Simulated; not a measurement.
Question: Neutral moscovium, 115 electrons, occupied as [Rn] 5f14 6d10 7s1 7p3 6f1 (a chosen configuration; the ground configuration is not known). Calculated with a radial shooting solver on a logarithmic mesh with Libxc functionals: scalar-relativistic Kohn-Sham, exchange-only LDA, spin-unpolarised, spherical densities, point nucleus. Some entries of the table are withheld. Estimate them.

orbital,occ.,eigenvalue (eV),<r> (bohr)
1s,2,-209043.1,0.009183
2s,2,-43195.16,0.03873
2p,6,-31406.83,0.04014
3s,2,-11651.33,0.1018
3p,6,-8528.469,0.1132
3d,10,-6814.848,0.1048
4s,2,-3382.718,0.2173
4p,6,-2377.443,(1)
4d,10,-1726.821,0.2564
4f,14,(2),0.2426
5s,2,-912.4670,0.4264
5p,6,-575.5996,0.5006
5d,10,-335.9218,0.5627
6s,2,-186.6879,0.8555
5f,14,-118.5642,0.6564
6p,6,-92.8610,1.076
6d,10,-28.4799,1.458
7s,1,-25.2400,1.994
7p,3,-9.1897,2.955
6f,1,-0.1900,19.76

Answer: 
(1) 4p <r> (bohr): 0.2481
(2) 4f eigenvalue (eV): -1136.149

The calculation behind this took 0.3 s on one thread (processor not recorded).
